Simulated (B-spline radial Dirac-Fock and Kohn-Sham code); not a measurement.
# The Fm-like isoelectronic sequence (100 electrons), Z = 100 to 110

Method: ΔSCF Dirac-Fock with Breit, self-energy and vacuum polarisation, finite nucleus, configuration average. Computed with a radial finite-basis atomic code. Binding energies in eV, tabulated ground configurations. Correlation energy is missing from these numbers.

```tsv
ion	configuration	3p3/2	3d3/2	5p3/2	6p1/2	outermost level	NIST ionisation energy
Fm	[Rn] 5f12 7s2	5419.0	4758.5	282.2	41.16	5.33 (7s)	6.5 ± 0.07
Md⁺	[Rn] 5f13 7s1	5573.8	4902.8	298.9	49.74	11.68 (7s)	12.4 ± 0.4
No²⁺	[Rn] 5f14	5731.8	5050.4	316.9	59.55	23.88 (5f7/2)	25.8 ± 0.4
Lr³⁺	[Rn] 5f14	5902.4	5210.5	345.0	76.61	41.62 (5f7/2)	43.6 ± 0.4
Rf⁴⁺	[Rn] 5f14	6077.4	5374.8	375.2	95.22	61.22 (5f7/2)	64 ± 1.9
Db⁵⁺	[Rn] 5f14	6256.4	5543.1	407.2	115.3	82.49 (5f7/2)	86 ± 2
Sg⁶⁺	[Rn] 5f14	6439.4	5715.3	441.0	136.7	105.3 (5f7/2)	109 ± 2
Bh⁷⁺	[Rn] 5f14	6626.3	5891.3	476.3	159.4	127.7 (6p3/2)	–
Hs⁸⁺	[Rn] 5f14	?	?	?	?	?	?
Mt⁹⁺	[Rn] 5f14	7011.6	6254.6	551.6	208.7	169.5 (6p3/2)	–
Ds¹⁰⁺	[Rn] 5f14	7209.9	6441.8	591.5	235.3	191.9 (6p3/2)	–
```

Q: Fill in the row of Hs⁸⁺.

A: 3p3/2 6817.0, 3d3/2 6071.1, 5p3/2 513.2, 6p1/2 183.4, outermost 148.1 (6p3/2), NIST – eV.

NIST's values are for the lowest levels; a dash marks a value that is missing or belongs to another shell. Their kind here: semi-empirical, theoretical.
